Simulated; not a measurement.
Reactions of H6S2Si2, SMILES `[SiH3]SS[SiH3]`.

Computed with an electronic-structure code on PBE0-D4/def2-TZVP structures; ΔE is electronic, products minus reactants. CCSD(T)/CBS is the MP2 limit (def2-TZVPP, def2-QZVPP) plus CCSD(T) − MP2 in def2-TZVPP, frozen cores. This one scheme is used for every species. Elements past krypton have def2 core potentials. For In outer-core shells are correlated without core-valence functions, which leaves a few kJ/mol of doubt a bond. One conformer a species, not always the lowest.

Q: Order these by ΔE at CCSD(T)/CBS, lowest first. (Best estimate.)
A. `[SiH3]SS[SiH3]` + `[OH][In]([OH])[SH]` → `[OH][In]([SH])[O][SiH3]` + `[SiH3]SS`
B. `[SiH3]SS[SiH3]` + `C=C=C(N)F` → `C=C=C(F)N[SiH3]` + `[SiH3]SS`
C. `[SiH3]SS[SiH3]` + `NBO` → `NBO[SiH3]` + `[SiH3]SS`
D. `[SiH3]SS[SiH3]` + `N=C(N)O` → `N/C(O)=N\[SiH3]` + `[SiH3]SS`

A: A (-44.7 kJ/mol), C (-27.3 kJ/mol), D (-3.9 kJ/mol), B (+10.7 kJ/mol).

Largest T1 diagnostic: 0.016, for `[OH][In]([OH])[SH]`.

Wall-clock times of runs on species here: PBE0-D4/def2-TZVP vibrational analysis (7 runs), 62 s to 2.5 min each. They ran on 2 to 4 threads of various AMD EPYC, Arm Neoverse and Intel Xeon processors (where recorded). Some shared hosts; development build.
